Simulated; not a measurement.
Program: an electronic-structure code. Geometries: PBE0-D4/def2-TZVP. ΔE: electronic, gas phase. CBS: MP2 limit from def2 TZ/QZ plus the TZ coupled-cluster correction, frozen cores. DFT in def2-TZVPP. No spin–orbit coupling; open shells (•) take unrestricted orbitals. For Ge outer-core shells are correlated without core-valence functions, which leaves a few kJ/mol of doubt a bond. Scalar relativity is left out up to krypton. One conformer a species, not always the lowest.

Consider the homolysis of the C–Ge bond: `O[SiH2][CH2][GeH3]` → `[CH2][SiH2]O`• + `[GeH3]`•.

```csv
level,ΔE (kJ/mol)
LDA (SPW92),389.0
r2SCANh,312.8
r2SCAN0,312.2
BHLYP,305.7
RPA@PBE/def2-TZVPP,332.9
CCSD/def2-TZVPP,330.2
HF/def2-QZVPP,220.7
CCSD/CBS(def2),339.9
```

(1) What does CCSD(T)/CBS give? (Estimate.)

(2) What do rigid-rotor, harmonic-oscillator terms from PBE0-D4/def2-TZVP frequencies (298.15 K, 1 bar) make of the CCSD(T)/CBS value? (Best estimate.)

Largest T1 diagnostic among the species: 0.012.

## Answers

(1) The calculation gave: +350.8 kJ/mol. The listed levels differ from it by 38.2, -38.0, -38.6, -45.1, -17.9, -20.6, -130.1, -10.9 kJ/mol.

(2) The program gave: ΔZPE = -19.2 kJ/mol, ΔH = +335.9 kJ/mol, ΔS = 165 J/(mol·K), ΔG = +286.8 kJ/mol. Open shells count their whole term as degenerate.

The D4 term adds +16.0 kJ/mol with B3LYP and +8.8 kJ/mol with PBE0; it sums over pairs of atoms, weighted by their polarisabilities, and B3LYP, whose exchange is more repulsive, gets the larger term. In def2-TZVPP, CCSD(T) changes the Hartree–Fock value by +118.5 kJ/mol (the triples alone add +10.8 kJ/mol) and MP2 changes it by +135.5 kJ/mol; breaking electron pairs costs correlation energy, which Hartree–Fock lacks. At CCSD(T), def2-SVP lies −23.1 kJ/mol from the extrapolated value and def2-TZVPP −9.7 kJ/mol: correlation converges slowly with the basis, and small sets miss more of it in the bonded molecule than in its fragments.

B3LYP here is the variant with VWN-RPA as its local correlation; programs differ in this.

CCSD(T)/CBS has its own doubt, a few kJ/mol and more with outer-core shells, so smaller differences from it don't rank the levels.

Wall times of runs on species here (4 to 12 atoms): PBE0-D4/def2-TZVPP single point (3 runs), 0.7 to 6.5 s each; CCSD(T)/def2-SVP single point (3 runs), 0.75 to 14 s each; PBE0-D4/def2-TZVP relaxation (3 runs), 3.5 to 78 s each; MP2/def2-QZVPP single point (2 runs), 12 to 52 s each; PBE0-D4/def2-TZVP vibrational analysis (3 runs), 6.5 s to 4.9 min each; CCSD(T)/def2-TZVPP single point (3 runs), 2.8 s to 6.7 min each. They ran on 2 to 4 threads (processor not recorded). The program was a development build.
